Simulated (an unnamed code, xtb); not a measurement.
Bond length: GFN2-xTB against B3LYP (VWN5) for 6 species with Si–Si bonds (Å; each level at its own relaxed geometries; xtb for GFN2-xTB; the unnamed code for the rest; where no basis is named, def2-TZVP; DFT functionals carry a dispersion term only where D3 is named).

| species | quantity | GFN2-xTB | PBE | B3LYP (VWN5) | GFN2-xTB − B3LYP (VWN5) |
|---|---|---|---|---|---|
| neopentasilane (SMILES [SiH3][Si]([SiH3])([SiH3])[SiH3]), singlet | mean Si–Si bond | 2.344 | 2.351 | 2.356 | -0.012 |
| CH7ClSi2 (SMILES C[SiH2][SiH2]Cl), singlet | mean Si–Si bond | 2.317 | 2.352 | 2.353 | -0.035 |
| CH6Si2, C1[SiH2][SiH2]1 (C2v), singlet | mean Si–Si bond | 2.284 | 2.263 | 2.258 | +0.027 |
| H6O3Si2 (SMILES O[Si](O)(O)[SiH3]), singlet | mean Si–Si bond | 2.284 | 2.349 | 2.347 | -0.063 |
| CH8OSi2 (SMILES CO[SiH2][SiH3]), singlet | mean Si–Si bond | 2.291 | 2.348 | 2.348 | -0.057 |
| Cl2H4O2Si2 (SMILES O[Si@H](Cl)[Si@H](O)Cl), singlet | mean Si–Si bond | 2.303 | 2.361 | 2.360 | -0.057 |

Over these rows GFN2-xTB lies above B3LYP (VWN5) in 1 and below it in 5. Mean signed difference -0.033 Å (median -0.046), mean absolute 0.042 Å. Range: -0.063 (H6O3Si2 (SMILES O[Si](O)(O)[SiH3]), singlet) to +0.027 (CH6Si2, C1[SiH2][SiH2]1 (C2v), singlet); nearest: neopentasilane (SMILES [SiH3][Si]([SiH3])([SiH3])[SiH3]), singlet.

B3LYP (VWN5) is itself an approximate functional, so these are differences between two approximations. How the rows were picked: each rests on the lowest structure that B3LYP (VWN5) found for a species, here main-group singlets alone whose bonds of this kind lie within 0.06 Å of each other, and only if it has the bonds drawn (isomer and cluster sets apart). 17 such values of this class stand on points that pass the checks (modes over 15 cm⁻¹, clear bonding, no singlet with degenerate open orbitals and, where defined, T1 under 0.022 for singlets or 0.03 for open shells and <S²> within 0.1 of the pure value); species with a large T1 in CCSD(T) are not taken. For 6 of them GFN2-xTB reaches like points (same bonds, angles within 12°, torsions within 30°, angle sums at three-coordinate atoms within 8°) that pass too; the other 11 are left out, so the spread may be understated. All of them are shown. Differences are taken before rounding.
